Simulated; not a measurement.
A set of 12 reactions (group exchange), with CCSD(T)/CBS values in kJ/mol:

```tsv
reaction	ΔE
`CB(F)CO` + `C/[C]([GeH3])=C\F` → `C[B](F)[GeH3]` + `C/C(=C/F)CO`	26.6
`B/C(Br)=C\F` + `CC(C)C` → `BCC(C)C` + `F/C=C/Br`	37.4
`C=C1N[SiH]1N` + `C=C=C(C)I` → `C=C1N[SiH]1I` + `C=C=C(C)N`	0.7
`S[SiH2][GaH][I]` + CH₄ → `[CH3][GaH][SiH2]S` + HI	171.2
`N[SiH](O)[GaH2]` + CH₄ → `C[SiH](N)[GaH2]` + H₂O	107.3
`N[AsH]CO` + CH₄ → `CC[AsH]N` + H₂O	-55.1
`C[NH][AlH][SiH3]` + `FCCCCl` → `[SiH3][AlH][CH2]CCl` + `CNCF`	103.5
`C[Te]CO` + GeH₄ → `OC[Te][GeH3]` + CH₄	-97.2
`F[SiH2]CC[SiH3]` + `C[CH2][AlH2]` → `C[CH]([AlH2])[SiH2]F` + `CC[SiH3]`	-39.1
`[Cl][GeH2][S][GeH3]` + `FCC(F)F` → `[F][GeH2][S][GeH3]` + `FCC(F)Cl`	19.3
`[F][Zn][C]1=CC1` + `N=C(O)F` → `N=[C](F)[Zn][F]` + `OC1=CC1`	88.1
`O=CO[SiH2][NH][AlH2]` + `O[SiH3]` → `O=CO[SiH2][SiH2]O` + `[NH2][AlH2]`	75.3
```

Computed with an electronic-structure code on PBE0-D4/def2-TZVP structures; ΔE is electronic, products minus reactants. CBS: MP2 limit from def2 TZ/QZ plus the TZ coupled-cluster correction, frozen cores. This one scheme is used for every species. Double bonds are as drawn, so ΔE can hold a change between cis and trans. DFT in def2-TZVPP. B3LYP here is the variant with VWN-RPA as its local correlation; programs differ in this. Elements past krypton have def2 core potentials. For As, Br, Ga, Ge, I, Te outer-core shells are correlated without core-valence functions, which leaves a few kJ/mol of doubt a bond. Scalar relativity is left out up to krypton. Each species was taken in one conformer, which may not be the lowest. Close contacts that the SMILES don't draw, and that count in the energies: S···Ga 2.84 Å in `[CH3][GaH][SiH2]S`; F···Al 2.07 Å in `C[CH]([AlH2])[SiH2]F`.

Give the mean, mean absolute and largest difference (level minus CCSD(T)/CBS, kJ/mol) for: PBE-D4, PBE0-D4, B3LYP-D4, ωB97M-V, PBE0, B3LYP, HF/def2-TZVPP, MP2/def2-TZVPP, SCS-MP2/def2-TZVPP, CCSD/def2-TZVPP, CCSD(T)/def2-TZVPP, MP2/def2-QZVPP, SCS-MP2/def2-QZVPP, CCSD/CBS(def2). (Estimate.)

The calculation gave: 
```
             level  mean  mean absolute  largest
            PBE-D4  -5.8            9.1    -26.0
           PBE0-D4  -3.1            6.2    -16.3
          B3LYP-D4   1.0            5.5     14.6
           ωB97M-V   0.5            2.8      9.5
              PBE0  -2.8            5.9    -15.3
             B3LYP   1.4            5.8     18.5
     HF/def2-TZVPP  10.3           11.9     27.5
    MP2/def2-TZVPP   3.0            4.0     11.4
SCS-MP2/def2-TZVPP   4.3            4.3     12.8
   CCSD/def2-TZVPP   2.5            3.3      7.2
CCSD(T)/def2-TZVPP   1.5            2.6     -6.8
    MP2/def2-QZVPP   2.1            4.3      9.8
SCS-MP2/def2-QZVPP   3.4            3.9     11.8
    CCSD/CBS(def2)   1.0            1.6      3.0
```

The largest T1 diagnostic in the set is 0.017, for `N=[C](F)[Zn][F]` (customary mark 0.02).

CCSD(T)/CBS is a level of theory with its own doubt, and the functionals carry their triple-zeta basis error, so these figures describe this set and don't rank the functionals.

Wall-clock times of runs on species here (2 to 16 atoms): PBE-D4/def2-TZVPP single point (44 runs), 0.25 to 3.8 s each on 2 to 4 threads, plus one NVIDIA H100 GPU for one of the runs; B3LYP-D4/def2-TZVPP single point (44 runs), 0.25 to 8 s each on 2 to 4 threads, plus one NVIDIA H100 GPU for one of the runs; B97M-V/def2-TZVPP single point (34 runs), 0.55 to 14 s each on 2 to 4 threads; wB97M-V/def2-TZVPP single point (44 runs), 0.55 to 19 s each on 2 to 4 threads, plus one NVIDIA H100 GPU for one of the runs; PBE0-D4/def2-TZVP relaxation (44 runs), 0.8 s to 2.7 min each on 2 to 4 threads, plus one NVIDIA H100 GPU for one of the runs; CCSD(T)/def2-TZVPP single point (42 runs), 0.3 s to 16 min each on 2 to 4 threads, plus one NVIDIA H100 GPU for one of the runs. They ran on various AMD EPYC, Arm Neoverse and Intel Xeon processors (where recorded). Some hosts and some GPUs were shared with other jobs. The program was a development build.
